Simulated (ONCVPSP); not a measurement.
## Cr: ONCV pseudisation with PBE, scalar-relativistic reference atom.

- Element: Cr
- Generator: ONCVPSP 4.0.1
- Type: optimised norm-conserving Vanderbilt (ONCV)
- Functional: PBE
- Relativity: scalar-relativistic
- Frozen core: [Ar]
- Valence charge: 6
- Reference configuration: 3d5 4s1
- Partial waves: 4s: rc 2.15 bohr, ncon 3, nbas 8, qcut 3.1 1/bohr, 3 projectors, debl 0.5 Ha; p scattering state at 0.17 Ha: rc 1.75 bohr, ncon 5, nbas 7, qcut 4.9 1/bohr, 1 projector; 3d: rc 2.00 bohr, ncon 4, nbas 9, qcut 6.7 1/bohr, 2 projectors, debl 2.7 Ha
- Local potential: polynomial inside 1.25 bohr (lpopt 3, dvloc0 0 Ha)
- Core correction: Teter function, fcfact 4.25, rcfact 1.45

All-electron outer shells of the reference configuration (PBE, scalar-relativistic, ld1.x):

```
shell  level (eV)  outermost node (bohr)  outermost maximum (bohr)
   3p      -45.44                   0.33                      0.80
   4s       -4.01                   1.12                      2.74
   3d       -2.91                      –                      0.84
```

Does this generation succeed?

No. ONCVPSP 4.0.1 stopped with "optimize: ERROR ps0norm > uunorm, code will stop": the continuity conditions at rc already need more norm inside rc than the all-electron wave has, so norm conservation cannot be met. It happened in the p channel.

The ONCVPSP run behind this lasted 1.1 s of wall time on one thread (processor not recorded).
